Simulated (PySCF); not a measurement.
An unknown is described by computed data only.

Formula: C4H6FNO2S.

- NMR, other nuclei: isotropic shieldings of nuclei other than C and H, by class: -53 (1 N), 114 (1 O), 123 (1 O), 390 (1 F), 209 (1 S) ppm [GIAO PBE0/pcSseg-1]
- Rotational structure: rotational constants A, B, C: 2.913, 0.828, 0.754 GHz [GFN2-xTB]
- 1H NMR: chemical shifts (computed TMS as zero) by class: 6.01 (1 H), 3.38 (1 H), 2.87 (1 H), 2.82 (3 H) ppm [GIAO PBE0/pcSseg-1]
- Polarisability: 78.6 au [PBE0/def2-SVPD]
- Dipole: 3.20 D [PBE0/def2-SVPD]
- 13C NMR: chemical shifts (computed TMS as zero) by class: 119.1 (1 C), 79.1 (1 C), 65.5 (1 C), 49.6 (1 C) ppm [GIAO PBE0/pcSseg-1]
- Triplet: lowest triplet excitation (Tamm–Dancoff): 6.20 eV [TDA PBE0/def2-SVPD]
- UV, first state: lowest singlet excitation: 7.04 eV (176 nm, f = 0.015) [TDDFT PBE0/def2-SVPD]
- UV, strongest line: among the 6 lowest singlet transitions: S4 at 7.83 eV (158 nm, f = 0.134) [TDDFT PBE0/def2-SVPD]

Electronic properties: PySCF, gas phase, density fitting. Levels stand in brackets. Isolated species at its GFN2-xTB geometry (one conformer only). NMR classes are plain means over equivalent atoms (diastereotopic ones count apart unless rotation or inversion swaps them), as if these changed places fast.

Question: Propose a structure and show how it fits.

Answer: Numbering: `[CH3:1][S:2](=[O:3])(=[O:4])[CH2:5][C@H:6]([F:7])[C:8]#[N:9]`. 4 carbons fall into 4 classes; from least to most shielded: nitrile carbon [C8] (119.1 ppm), sp3 C–F carbon [C6] (79.1 ppm), sp3 carbon bound to sulfur [C5] (65.5 ppm), S-methyl carbon [C1] (49.6 ppm). Hydrogen classes from least to most shielded: 1 H on an sp3 C–F carbon, C6 (6.01 ppm), 1 H on an sp3 carbon bound to sulfur, C5 (3.38 ppm), 1 H on an sp3 carbon bound to sulfur, C5 (2.87 ppm), 3 H on an S-methyl carbon, C1 (2.82 ppm). The other shieldings belong to: -53 ppm, nitrile nitrogen [N9]; 114 ppm, sulfonyl oxygen [O3]; 123 ppm, sulfonyl oxygen [O4]; 390 ppm, alkyl fluorine [F7]; 209 ppm, sulfonyl sulfur [S2]. S1 is mainly HOMO→LUMO (weight 0.74); the largest Löwdin shares of the orbital it empties are 0.31 on a sulfonyl oxygen, 0.21 on a sulfonyl oxygen, 0.14 on the sp3 carbon bound to sulfur and 0.12 on the sulfonyl sulfur, of the orbital it fills 0.30 on the nitrile nitrogen, 0.26 on the nitrile carbon, 0.15 on the sp3 C–F carbon and 0.12 on the alkyl fluorine. The optimised geometry has point group C1 and is an asymmetric top. Structure: `CS(=O)(=O)C[C@H](F)C#N`. Computed isomers that give other values at the same levels: `C[C@](F)(C#N)S(C)(=O)=O` (13C chemical shifts (computed TMS as zero) by class: 119.9 (1 C), 101.6 (1 C), 40.2 (1 C), 17.8 (1 C) ppm). The assignments are read from this structure; whether some other isomer fits the data as well wasn't checked. The mirror image fits equally.

Conformer computed: `[CH3:1][S:2](=[O:3])(=[O:4])[CH2:5][C@H:6]([F:7])[C:8]#[N:9]`: C1–S2–C5–C6 79°, S2–C5–C6–F7 -74°.

Wall time of the runs with 15 atoms in the input: PBE0/pcSseg-1 NMR shielding (2 runs), 42 to 80 s each; TDDFT PBE0/def2-SVPD, 2.1 min. They ran on one thread (processor not recorded). The times give a sense of scale, and aren't a controlled comparison.
